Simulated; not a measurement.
`C[N](C)[Zn][F]` + `[SiH3]N[SiH3]` → `[F][Zn][N]([SiH3])[SiH3]` + dimethylamine at 600 K and 1 bar (ligand exchange at a Zn–N bond).

Program: an electronic-structure code. Geometries: PBE0-D4/def2-TZVP. ΔE: electronic, gas phase. CCSD(T)/CBS is the MP2 limit (def2-TZVPP, def2-QZVPP) plus CCSD(T) − MP2 in def2-TZVPP, frozen cores. This one scheme is used for every species. Scalar relativity is left out up to krypton. One conformer a species, not always the lowest.

```json
{"species": "`C[N](C)[Zn][F]`", "CCSD(T)/CBS energy (Eh)": "-2012.61126", "H − E (kJ/mol)": "279.1", "S (J/(mol·K))": "451.7"}
{"species": "`[SiH3]N[SiH3]`", "CCSD(T)/CBS energy (Eh)": "-637.10515", "H − E (kJ/mol)": "230.1", "S (J/(mol·K))": "420.5"}
{"species": "`[F][Zn][N]([SiH3])[SiH3]`", "CCSD(T)/CBS energy (Eh)": "-2514.72709", "H − E (kJ/mol)": "227.0", "S (J/(mol·K))": "510.6"}
{"species": "`CNC`", "CCSD(T)/CBS energy (Eh)": "-135.00321", "H − E (kJ/mol)": "284.6", "S (J/(mol·K))": "333.5"}
```

H − E and S are ideal-gas, rigid-rotor, harmonic terms from PBE0-D4/def2-TZVP, for one conformer and one mirror image of each species. 1 Eh = 2625.50 kJ/mol, R = 8.31446 J/(mol·K).

**Question.** By hand: ΔE, ΔH, ΔS and ΔG.

**Answer.** ΔE = (-2514.72709) + (-135.00321) − (-2012.61126) − (-637.10515) = -0.01389 Eh = -36.5 kJ/mol. Δ(H − E) = 227.0 + 284.6 − 279.1 − 230.1 = 2.4, so ΔH = -34.1 kJ/mol. ΔS = 510.6 + 333.5 − 451.7 − 420.5 = -28.1 J/(mol·K). ΔG = -34.1 − 600 × (-28.1)/1000 = -17.2 kJ/mol.

**Question.** By hand: the equilibrium constant, and the temperature at which ΔG would vanish if ΔH and ΔS stayed fixed.

**Answer.** log₁₀ K = −ΔG/(RT ln 10) = 1.5. ΔG = 0 at ΔH/ΔS = 1214 K.

TΔS isn't small against ΔH here. A doubt of 5 kJ/mol in ΔE shifts log₁₀ K by 0.4 here. Other conformers and mirror images would add mixing entropy, several J/(mol·K) or more a flexible species. Modes under 60 cm⁻¹, often nearly free rotors, make the harmonic entropy too high. These are equilibria of isolated gas molecules and say nothing of rates. Largest T1 diagnostic: 0.016 (customary marks: 0.02 for closed shells, 0.045 for open ones).

Wall times of runs on species here (10 to 11 atoms): PBE0-D4/def2-TZVPP single point (4 runs), 1.8 to 6 s each on 2 to 4 threads; MP2/def2-QZVPP single point, 12 s on 2 threads; CCSD(T)/def2-QZVPP single point, 17 s on one NVIDIA H100 GPU, with 2 threads; CCSD(T)/def2-TZVPP single point (2 runs), 13 to 26 s each on 2 threads, plus one NVIDIA H100 GPU for one of the runs; PBE0-D4/def2-TZVP relaxation (4 runs), 12 to 63 s each on 2 to 4 threads; PBE0-D4/def2-TZVP vibrational analysis (4 runs), 67 s to 3.8 min each on 2 to 4 threads. They ran on Arm Neoverse V1 or Intel Xeon 6975P-C (where recorded). Some hosts and some GPUs were shared, so the times are rough. The program was a development build.
